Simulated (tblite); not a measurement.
C₅H₅N₂O (doublet state).
Numbering: `[H]/[N:8]=[C:7]\[CH2:6][O:5]/[CH:4]=[CH:3]/[C:2]#[N:1]` (hydrogens: H9 on C3; H10 on C4; H11, H12 on C6; H13 on N8)

Geometry (GFN2-xTB, Å), atoms numbered from 1 in this order:
```
atom  x, y, z in Å
N1    -4.2009    0.6012    0.2016
C2    -3.0831    0.4271    0.0099
C3    -1.7210    0.2144   -0.2549
C4    -0.8362    0.1147    0.7458
O5     0.4826   -0.0851    0.6755
C6     1.0822   -0.2176   -0.6247
C7     2.5268   -0.4291   -0.5099
N8     3.4193   -0.5353    0.3029
H9    -1.4557    0.1399   -1.2995
H10   -1.1513    0.1961    1.7796
H11    0.9046    0.6925   -1.2121
H12    0.6410   -1.0719   -1.1541
H13    3.3874   -0.4967    1.3222
```

All values are computed: GFN2-xTB (tblite) harmonic vibrations without scaling, gas phase. This tight-binding method is rough: wavenumbers can miss measured ones by several per cent, in bad cases by 10 to 20. One conformer, not necessarily the lowest. Open shells enter through the occupations alone, without spin polarisation, and single modes of such species can be off by tens of per cent.

Harmonic wavenumbers (cm⁻¹): 33.1, 94.3, 123.7, 168.8, 190.0, 219.6, 284.3, 487.6, 498.5, 505.5, 598.7, 647.1, 724.8, 880.7, 902.4, 912.3, 952.1, 952.6, 1047.5, 1167.0, 1173.9, 1242.9, 1261.3, 1294.3, 1405.1, 1653.7, 1967.3, 2374.6, 2892.1, 2911.2, 3050.0, 3081.2, 3149.2.

A = 14703, B = 731.7, C = 700.1 MHz; mass 109.040 u (most abundant isotopes); point group Cs, symmetry number 1; spin multiplicity 2.

What is the zero-point energy?

Half the sum of the wavenumbers: 19424 cm⁻¹ = 55.53 kcal/mol.

Entropy at 298.15 K, 1 bar (ideal gas, RRHO, classical rotation)?

Translation 40.00, rotation 28.15, vibration 24.43, spin (R ln 2) 1.38: S = 94.0 cal/(mol K).

And Cp and H(298.15 K) − H(0)?

Cp = 31.39 cal/(mol K), of which vibrations give 23.45 (their classical limit is 33 R = 65.6); H(298.15 K) − H(0) = 6.08 kcal/mol without the zero-point energy, 3.71 from vibrations.

What must be added to the electronic energy to get the Gibbs energy at 298.15 K and 1 bar?

ZPE + [H(298.15 K) − H(0)] − T·S = 55.53 + 6.08 − 28.01 = 33.60 kcal/mol.

How do the functions run with temperature in this model?

```tsv
T (K)	S (cal/(mol K))	Cp (cal/(mol K))	H − H(0) (kcal/mol)	G − H(0) (kcal/mol)	ln q(vib)
100	68.7	17.3	1.25	-5.62	1.68
200	82.9	24.5	3.34	-13.24	3.93
300	94.2	31.5	6.14	-22.11	6.07
500	113.1	43.0	13.67	-42.90	10.12
800	135.9	53.6	28.31	-80.40	15.64
1000	148.4	58.1	39.50	-108.85	18.95
```

q(vib) and H(0) count from the zero-point level.

Which modes carry the vibrational entropy at 298.15 K?

33.1 cm⁻¹: 5.63; 94.3 cm⁻¹: 3.57; 123.7 cm⁻¹: 3.04; 168.8 cm⁻¹: 2.45; 190.0 cm⁻¹: 2.23; 219.6 cm⁻¹: 1.96 cal/(mol K); the other 27 give 5.55 together.

Hindered rotation and anharmonicity are outside this model. Other conformers, if any are populated, would add a mixing term that is left out.

Run time: the GFN2-xTB harmonic vibrations run behind this (13 atoms in its input) took 0.26 s (wall time) on one thread of Arm Neoverse V2. The host was shared with other jobs.
